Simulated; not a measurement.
Reactions of CH8ClNSi2 (`NC([SiH3])[SiH2]Cl`).

Computed with an electronic-structure code on PBE0-D4/def2-TZVP structures; ΔE is electronic, products minus reactants. CCSD(T)/CBS adds triple-zeta CCSD(T) − MP2 to the extrapolated MP2 energy (def2 sets, frozen cores). This one scheme is used for every species. Functionals use def2-TZVPP. B3LYP here is the variant with VWN-RPA as its local correlation; programs differ in this. One conformer a species, not always the lowest.

| reaction | CCSD/CBS(def2) (eV) | MP2/CBS(def2) (eV) | B3LYP-D4 (eV) | B2PLYP (eV) |
| --- | --- | --- | --- | --- |
| `NC([SiH3])[SiH2]Cl` + `C1NCS1` → `[SiH3]N1CSC1` + `NC[SiH2]Cl` | -0.57 | -0.56 | -0.58 | -0.60 |
| `NC([SiH3])[SiH2]Cl` + `C[SiH2]N` → `N[SiH2]C[SiH2]Cl` + `NC[SiH3]` | -0.13 | -0.11 | -0.08 | -0.12 |
| `NC([SiH3])[SiH2]Cl` + `C[NH][AlH][OH]` → `C[NH][AlH][O][SiH3]` + `NC[SiH2]Cl` | -1.31 | -1.24 | -1.27 | -1.33 |
| `NC([SiH3])[SiH2]Cl` + `OBS` → `[SiH3]OBS` + `NC[SiH2]Cl` | -0.99 | -0.95 | -0.96 | -1.01 |
| `NC([SiH3])[SiH2]Cl` + NH₃ → `N[SiH2]C(N)[SiH3]` + HCl | 0.55 | 0.59 | 0.55 | 0.54 |
| `NC([SiH3])[SiH2]Cl` + H–F → `NC(F)[SiH2]Cl` + SiH₄ | 0.55 | 0.71 | 0.39 | 0.37 |
| `NC([SiH3])[SiH2]Cl` → `NC[SiH3]` + `[SiH]Cl` | 2.01 | 2.27 | 1.97 | 1.91 |
| `NC([SiH3])[SiH2]Cl` + H₂O → `NC([SiH3])[SiH2]O` + HCl | 0.11 | 0.17 | 0.09 | 0.06 |
| `NC([SiH3])[SiH2]Cl` + H–F → `F[SiH2]Cl` + `NC[SiH3]` | -1.45 | -1.36 | -1.43 | -1.55 |
| `NC([SiH3])[SiH2]Cl` + `CN[SiH3]` → `CN([SiH3])[SiH2]Cl` + `NC[SiH3]` | -0.77 | -0.77 | -0.74 | -0.77 |

(1) Give the CCSD(T)/CBS values in the same order. (Best estimate.)

Largest T1 diagnostic: 0.013, for `OBS`.

Answers

(1) Computed: -0.54, -0.11, -1.25, -0.95, 0.55, 0.58, 2.06, 0.12, -1.39, -0.76 eV.

Wall times of runs on species here (2 to 15 atoms): PBE0-D4/def2-TZVPP single point (23 runs), 0.15 to 8.5 s each on 2 to 4 threads, plus one NVIDIA H100 GPU for one of the runs; CCSD(T)/def2-TZVPP single point (23 runs), 0.25 s to 18 min each on 2 to 4 threads, plus one NVIDIA H100 GPU for one of the runs. They ran on various AMD EPYC, Arm Neoverse and Intel Xeon processors (where recorded). Some hosts and some GPUs were shared, and the program was a development build.
